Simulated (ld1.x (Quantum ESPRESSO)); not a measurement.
## Ni ultrasoft: all-electron and pseudo phase curves

Ni, ultrasoft, made with ld1.x (Quantum ESPRESSO) 7.5 (PBEsol, scalar-relativistic). Core [Ar], reference 3d8 4s2 4p0. Waves: 4s (bound): rcut 1.50, rcutus 1.85 bohr; 4s channel at 2.5 Ry: rcut 1.50, rcutus 1.85 bohr; 4p (bound, empty): rcut 2.35, rcutus 2.95 bohr; 4p channel at 2.05 Ry: rcut 2.35, rcutus 2.95 bohr; 3d (bound): rcut 0.60, rcutus 0.75 bohr; 3d channel at 0.95 Ry: rcut 0.60, rcutus 0.75 bohr. Local part: all-electron potential smoothed inside 2.85 bohr (lloc = -1). Core correction: Bessel-smoothed model core inside 0.40 bohr. Augmentation charge: built from norm-conserving waves at rcut, not smoothed further.

The phase is arctan(r·u′/u) with u = r·R(r), unwrapped; energies in Ry, scanned from -3 to 5 Ry. A pole is an energy at which the radial function vanishes at the test radius. The pseudo phase is shifted by a multiple of π to meet the all-electron one at the reference energy, and phase errors are pseudo minus all-electron; the curves can meet again beyond the range given. Levels narrower than the energy grid can be missing from the lists of poles.

**Question.** For each channel, where are the poles, and over which energies does the pseudopotential scatter like the atom?

**Answer.**

```
channel  radius (bohr)  reference energy (Ry)  poles, all-electron  poles, pseudo  unbroken range about the reference energy with phases within 0.05 rad  phase error 1 Ry above the reference energy (rad)
      s           3.19                  -0.42                 0.26     0.26, 4.99                                                        the whole range                                             -0.000
      p           3.19                  -0.09                 1.04           1.05                                                              below 2.7                                             +0.001
      d           3.19                  -0.65          -0.62, 2.48    -0.62, 2.49                                                              below 4.2                                             +0.000
```

Phases in the d channel:

```csv
E (Ry),all-electron,pseudo
-3.00,1.395,1.395
-2.52,1.380,1.380
-2.04,1.360,1.360
-1.56,1.331,1.331
-1.08,1.278,1.278
-0.60,-1.673,-1.672
-0.12,-1.941,-1.940
0.36,-2.176,-2.176
0.84,-3.058,-3.058
1.32,-4.243,-4.243
1.80,-4.553,-4.552
2.28,-4.677,-4.676
2.76,-4.756,-4.754
3.24,-4.831,-4.826
3.72,-4.934,-4.920
4.20,-5.173,-5.115
4.68,-6.358,-5.944
```

Timing: the run behind this took 1.4 s on one thread (processor not recorded).
